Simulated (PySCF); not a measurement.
C4F5 (SMILES F[C](F)C#CC(F)(F)F), doublet (typed; the unrestricted solution is spin-contaminated), at a GFN2-xTB geometry; PySCF with CCSD/STO-3G.

A correct input:

Here is a job for PySCF.
```python
from pyscf import gto, scf, cc

mol = gto.M(
    atom='''
F 
C  1 1.318708
F  2 1.318745 1 112.159184
C  2 1.353869 1 123.934404 3 179.835841
C  4 1.221062 3 152.428731 2 179.221494
C  5 1.453265 1 161.566386 2 178.283863
F  6 1.338347 5 111.489099 1 8.113031
F  6 1.341868 7 107.192359 5 -122.996480
F  6 1.343224 7 107.024554 8 -113.935107
''',
    basis='sto-3g',
    charge=0,
    spin=1,
    verbose=4,
)

mf = scf.UHF(mol)
mf.kernel()

mycc = cc.CCSD(mf)
mycc.kernel()
print('E(CCSD) = %.10f' % mycc.e_tot)
mf.analyze()
```

It converges to -640.04277 Eh.

Edit:
```diff
 mf = scf.UHF(mol)
+mf.max_cycle = 3
 mf.kernel()
```

Q: What does the program do after this edit?

A: max_cycle is too small for the SCF. The run doesn't converge: `SCF not converged.`.

Edit:
```diff
 mf = scf.UHF(mol)
+mf.max_cycles = 200
+mf.conv_tol = 1e-2
 mf.kernel()
```

Q: What happens when this is run?

A: mf.max_cycles is no attribute (max_cycle is), and conv_tol is loose. The run ends without an error, but with the wrong result: -640.04266 Eh against -640.04277 Eh for the correct input (0.065 kcal/mol). Signs: <S^2> 0.84 in place of 1.13.

Edit:
```diff
     basis='sto-3g',
-    charge=0,
+    charge=1,
     spin=1,
```

Q: What does the program do after this edit?

A: The charge was typed as 1. The program stops before any SCF cycle: `RuntimeError: Electron number 68 and spin 1 are not consistent`.
